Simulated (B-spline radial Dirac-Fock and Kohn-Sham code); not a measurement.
## Auger decay of the 2s hole in Ac³⁺

System: actinium as Ac³⁺ in the configuration 1s2 2s2 2p6 3s2 3p6 3d10 4s2 4p6 4d10 4f14 5s2 5p6 5d10 6s2 6p6, inside a Watson sphere of charge -3 and radius 2.4 Å (a model of the Madelung potential; inside it an electron's potential energy is raised by 18.0 eV).

Input file task.json (cfg lists n, l and occupation; rrms is the nuclear radius in fm):

```json
{"items": [{
  "Z": 89,
  "q": 3,
  "cfg": [[1, 0, 2], [2, 0, 2], [2, 1, 6], [3, 0, 2], [3, 1, 6], [3, 2, 10], [4, 0, 2], [4, 1, 6], [4, 2, 10], [4, 3, 14], [5, 0, 2], [5, 1, 6], [5, 2, 10], [6, 0, 2], [6, 1, 6]],
  "A": 227,
  "rrms": 5.6697,
  "watson": [-3, 2.4],
  "do": ["binding", "quiet", "decay"],
  "holes": ["K", "L1", "L2", "L3", "M1", "M2", "M3", "M4", "M5", "N1", "N2", "N3", "N4", "N5", "N6", "N7"]
}]}
```

Launch: `python xray_run.py task.json out`

Level of theory: independent-particle rates on relativistic LDA orbitals of the hole state (multipoles up to L = 3, Coulomb Auger matrix elements, transition energies from Dirac-Fock); a radial B-spline solver. Kinetic energies are configuration averages from the vacuum level; the two-hole energies are estimated from single-hole states.

```csv
transition,kinetic energy (eV),width (meV),share (%)
L1-L2N7,406.7,271,2.0
L1-L3M4,463.5,3440,25.6
L1-L3M5,624.4,4280,31.8
L1-L3N1,2638.6,252,1.9
L1-L3N4,3236.8,492,3.7
L1-L3N5,3274.9,587,4.4
L1-L3N6,3608.7,352,2.6
L1-L3N7,3618.0,427,3.2
L1-M1M3,10834.0,237,1.8
L1-M4M5,13147.4,300,2.2
```

Coster-Kronig rates are the weakest part of this model and often come out 1.5 to 2.5 times too large. The listed channels hold 79 % of the non-radiative rate. Summed by principal shells, of 13.5 eV in all: LLM 57.4 %, LLN 22.2 %, LMM 10.3 %, LMN 4.4 %, LLO 3.7 %, LMO 0.8 %.

Values without a named source are computed, but for edge energies of neutral atoms, which are taken from tables.
